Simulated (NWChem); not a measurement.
System: BH₂OClF₂; SMILES of its parts B(F)(Cl)F.O

The following NWChem deck was run.

```
start job
memory heap 200 mb stack 900 mb global 1100 mb
geometry units angstroms noautoz
  B      0.267506     0.229207     0.003672
  F      0.724953     0.753721     1.162293
  F      0.764932     0.758490    -1.135660
  Cl    -0.062518    -1.544965    -0.002957
  O     -1.372535     0.986657    -0.027806
  H     -1.347996     1.613728    -0.774074
  H     -1.428511     1.520595     0.786013
end
basis spherical
  * library def2-svp
end
dft
  xc mn15
  iterations 150
  mulliken
end
task dft energy
```

NWChem printed, in part:

```
             Northwest Computational Chemistry Package (NWChem) 7.3.0
             --------------------------------------------------------

 C1  symmetry detected

                             Geometry "geometry" -> ""
                             -------------------------

 Output coordinates in angstroms (scale by  1.889725989 to convert to a.u.)

  No.       Tag          Charge          X              Y              Z
 ---- ---------------- ---------- -------------- -------------- --------------
    1 B                    5.0000     0.27042972     0.23719642     0.00075963
    2 F                    9.0000     0.74433530     0.75823564     1.15432235
    3 F                    9.0000     0.75789940     0.76416561    -1.14393567
    4 Cl                  17.0000    -0.07035193    -1.53494905    -0.00302987
    5 O                    8.0000    -1.36526291     1.00454045    -0.01143066
    6 H                    1.0000    -1.34552744     1.63190732    -0.75759248
    7 H                    1.0000    -1.40864741     1.53830960     0.80326729

 Effective nuclear repulsion energy (a.u.)     231.1696300274

                                 NWChem DFT Module
                                 -----------------

 Summary of "ao basis" -> "ao basis" (spherical)
 ------------------------------------------------------------------------------
       Tag                 Description            Shells   Functions and Types
 ---------------- ------------------------------  ------  ---------------------
 B                          def2-svp                 6       14   3s2p1d
 F                          def2-svp                 6       14   3s2p1d
 Cl                         def2-svp                 8       18   4s3p1d
 O                          def2-svp                 6       14   3s2p1d
 H                          def2-svp                 3        5   2s1p

            General Information
            -------------------
          SCF calculation type: DFT
          Wavefunction type:  closed shell.
          No. of atoms     :     7
          No. of electrons :    50
           Alpha electrons :    25
            Beta electrons :    25
          Charge           :     0
          Spin multiplicity:     1
          Use of symmetry is: off; symmetry adaption is: off
          Maximum number of iterations: 150
          AO basis - number of functions:    84
                     number of shells:    38
          Convergence on energy requested:  1.00D-06
          Convergence on density requested:  1.00D-05
          Convergence on gradient requested:  5.00D-04

              XC Information
              --------------
                         MN15 Method XC Functional
                     Hartree-Fock (Exact) Exchange  0.440
                          MN15 Exchange Functional  1.000
                        MN15 Correlation Potential  1.000

             Grid Information
             ----------------
          Grid used for XC integration:  medium
          Radial quadrature: Mura-Knowles
          Angular quadrature: Lebedev.
          Tag              B.-S. Rad. Rad. Pts. Rad. Cut. Ang. Pts.
          ---              ---------- --------- --------- ---------
          B                   0.85       49           8.0       434
          F                   0.50       49           8.0       434
          Cl                  1.00       88          10.0       590
          O                   0.60       49           8.0       434
          H                   0.35       45           9.0       434
          Grid pruning is: on
          Number of quadrature shells:   374
          Spatial weights used:  Erf1

      Superposition of Atomic Density Guess
      -------------------------------------

 Sum of atomic energies:        -758.10224848

      Non-variational initial energy
      ------------------------------

 Total energy =    -759.324089
 1-e energy   =   -1509.588143
 2-e energy   =     519.094424
 HOMO         =      -0.440460
 LUMO         =       0.077661

     ---------------------------------------------
      Total Density - Mulliken Population Analysis
     ---------------------------------------------

    Atom       Charge   Shell Charges
 -----------   ------   -------------------------------------------------------
    1 B    5     4.05   1.99  0.66  0.05  0.93  0.22  0.21
    2 F    9     9.42   1.99  1.15  0.73  3.52  2.03  0.00
    3 F    9     9.42   1.99  1.15  0.73  3.52  2.03  0.00
    4 Cl  17    17.37   2.00  1.99  1.22  0.71  5.94  2.17  3.32  0.01
    5 O    8     8.44   1.99  1.08  0.59  2.96  1.82  0.00
    6 H    1     0.65   0.52  0.08  0.06
    7 H    1     0.65   0.52  0.08  0.06

   convergence    iter        energy       DeltaE   RMS-Dens  Diis-err
 ---------------- ----- ----------------- --------- --------- ---------
 d= 0,ls=0.0,diis     1   -760.4528214871 -9.92D+02  1.39D-02  1.46D+00
 d= 0,ls=0.0,diis     2   -760.4924045392 -3.96D-02  6.54D-03  8.85D-01
 d= 0,ls=0.0,diis     3   -760.5599075525 -6.75D-02  1.51D-03  8.33D-02
 d= 0,ls=0.0,diis     4   -760.5661772544 -6.27D-03  3.99D-04  2.69D-03
 d= 0,ls=0.0,diis     5   -760.5664143584 -2.37D-04  9.60D-05  2.35D-04
  Resetting Diis
 d= 0,ls=0.0,diis     6   -760.5664360296 -2.17D-05  2.89D-05  1.11D-05
 d= 0,ls=0.0,diis     7   -760.5664369856 -9.56D-07  1.82D-05  1.60D-06
 d= 0,ls=0.0,diis     8   -760.5664369667  1.90D-08  9.05D-06  1.96D-06

         Total DFT energy =     -760.566436966654
      One electron energy =    -1513.248376398745
           Coulomb energy =      583.796309791560
    Exchange-Corr. energy =      -62.284000386874
 Nuclear repulsion energy =      231.169630027405

 Numeric. integr. density =       50.000001628371

                       DFT Final Molecular Orbital Analysis
                       ------------------------------------

 Vector   23  Occ=2.000000D+00  E=-4.053625D-01
              MO Center=  6.9D-02, -7.2D-01, -5.2D-04, r^2= 2.7D+00
   Bfn.  Coefficient  Atom+Function         Bfn.  Coefficient  Atom+Function
  ----- ------------  ---------------      ----- ------------  ---------------
    54      0.432390  4 Cl py                51      0.377531  4 Cl py
    19     -0.255428  2 F  py                33     -0.254712  3 F  py
    48      0.217903  4 Cl py                 5      0.216772  1 B  py
    22      0.160419  2 F  py                36      0.159891  3 F  py
    64     -0.157972  5 O  px                 2      0.126657  1 B  s

 Vector   24  Occ=2.000000D+00  E=-3.401260D-01
              MO Center= -6.3D-02, -1.4D+00, -3.5D-03, r^2= 1.4D+00
   Bfn.  Coefficient  Atom+Function         Bfn.  Coefficient  Atom+Function
  ----- ------------  ---------------      ----- ------------  ---------------
    53      0.602442  4 Cl px                50      0.476693  4 Cl px
    47      0.272145  4 Cl px                54     -0.106285  4 Cl py
    65     -0.090951  5 O  py                63      0.087203  5 O  s
    51     -0.083832  4 Cl py                 7      0.063673  1 B  px
    33     -0.058887  3 F  py                19     -0.051047  2 F  py

 Vector   25  Occ=2.000000D+00  E=-3.361602D-01
              MO Center= -2.6D-02, -1.4D+00, -1.4D-03, r^2= 1.4D+00
   Bfn.  Coefficient  Atom+Function         Bfn.  Coefficient  Atom+Function
  ----- ------------  ---------------      ----- ------------  ---------------
    55      0.608115  4 Cl pz                52      0.485980  4 Cl pz
    49      0.276649  4 Cl pz                19     -0.116411  2 F  py
    33      0.112120  3 F  py                22      0.079770  2 F  py
    36     -0.076615  3 F  py                 9      0.075974  1 B  pz
    32      0.043644  3 F  px                18     -0.040788  2 F  px

 Vector   26  Occ=0.000000D+00  E= 4.748473D-02
              MO Center= -1.4D+00,  1.7D+00,  3.3D-02, r^2= 2.9D+00
   Bfn.  Coefficient  Atom+Function         Bfn.  Coefficient  Atom+Function
  ----- ------------  ---------------      ----- ------------  ---------------
    63      0.894364  5 O  s                 76     -0.774960  6 H  s
    81     -0.775809  7 H  s                 68      0.294077  5 O  py
    62      0.233658  5 O  s                 65      0.233915  5 O  py
    75     -0.170485  6 H  s                 80     -0.169160  7 H  s
     3     -0.137224  1 B  s                 61      0.121198  5 O  s

 Vector   27  Occ=0.000000D+00  E= 1.217686D-01
              MO Center= -1.4D+00,  1.7D+00,  2.7D-02, r^2= 2.9D+00
   Bfn.  Coefficient  Atom+Function         Bfn.  Coefficient  Atom+Function
  ----- ------------  ---------------      ----- ------------  ---------------
    76      1.193202  6 H  s                 81     -1.191220  7 H  s
    69      0.586818  5 O  pz                66      0.392858  5 O  pz
    80     -0.212832  7 H  s                 75      0.211583  6 H  s
     9      0.080017  1 B  pz                33      0.039161  3 F  py
    21     -0.037130  2 F  px                68     -0.036815  5 O  py

 Vector   28  Occ=0.000000D+00  E= 1.463764D-01
              MO Center=  3.6D-01,  1.1D-01,  2.2D-03, r^2= 2.1D+00
   Bfn.  Coefficient  Atom+Function         Bfn.  Coefficient  Atom+Function
  ----- ------------  ---------------      ----- ------------  ---------------
     4      0.745855  1 B  px                 7     -0.598651  1 B  px
     2      0.344490  1 B  s                  3     -0.310400  1 B  s
    53      0.275042  4 Cl px                 5     -0.229613  1 B  py
    67     -0.206033  5 O  px                64     -0.187562  5 O  px
    68      0.180858  5 O  py                21      0.175194  2 F  px

     ---------------------------------------------
      Total Density - Mulliken Population Analysis
     ---------------------------------------------

    Atom       Charge   Shell Charges
 -----------   ------   -------------------------------------------------------
    1 B    5     4.81   1.98  0.70  0.02  1.44  0.39  0.28
    2 F    9     9.14   1.99  1.09  0.76  3.42  1.88  0.01
    3 F    9     9.14   1.99  1.09  0.76  3.42  1.88  0.01
    4 Cl  17    17.18   2.00  1.97  1.22  0.71  5.93  2.26  3.07  0.02
    5 O    8     8.17   1.99  1.05  0.60  2.94  1.58  0.01
    6 H    1     0.78   0.65  0.06  0.07
    7 H    1     0.78   0.65  0.06  0.07

     -------------------------------------------
      Total Density - Lowdin Population Analysis
     -------------------------------------------

    Atom       Charge   Shell Charges
 -----------   ------   -------------------------------------------------------
    1 B    5     5.41   1.95  0.49  0.25  1.32  0.78  0.62
    2 F    9     9.01   1.97  0.96  0.73  3.26  2.08  0.01
    3 F    9     9.01   1.97  0.96  0.73  3.26  2.08  0.01
    4 Cl  17    16.92   2.00  1.95  1.00  0.77  5.83  2.34  3.02  0.02
    5 O    8     7.91   1.97  0.83  0.55  2.73  1.81  0.02
    6 H    1     0.87   0.54  0.16  0.17
    7 H    1     0.87   0.54  0.16  0.17

     Multipole analysis of the density
     ---------------------------------

     L   x y z        total         alpha         beta         nuclear
     -   - - -        -----         -----         ----         -------
     0   0 0 0     -0.000000    -25.000000    -25.000000     50.000000

     1   1 0 0     -1.198251     -0.599125     -0.599125     -0.000000
     1   0 1 0      1.496964      0.748482      0.748482     -0.000000
     1   0 0 1      0.039054      0.019527      0.019527      0.000000

     2   2 0 0    -23.944420    -64.309896    -64.309896    104.675372
     2   1 1 0     -4.746021      2.780087      2.780087    -10.306196
     2   1 0 1     -0.211733     -0.011717     -0.011717     -0.188298
     2   0 2 0    -21.780763   -124.926321   -124.926321    228.071879
     2   0 1 1      0.001747      0.005724      0.005724     -0.009700
     2   0 0 2    -25.457194    -57.348740    -57.348740     89.240286
```

Level: MN15/def2-SVP. All runs use the structure optimised with B3LYP/6-31G* (spherical d).
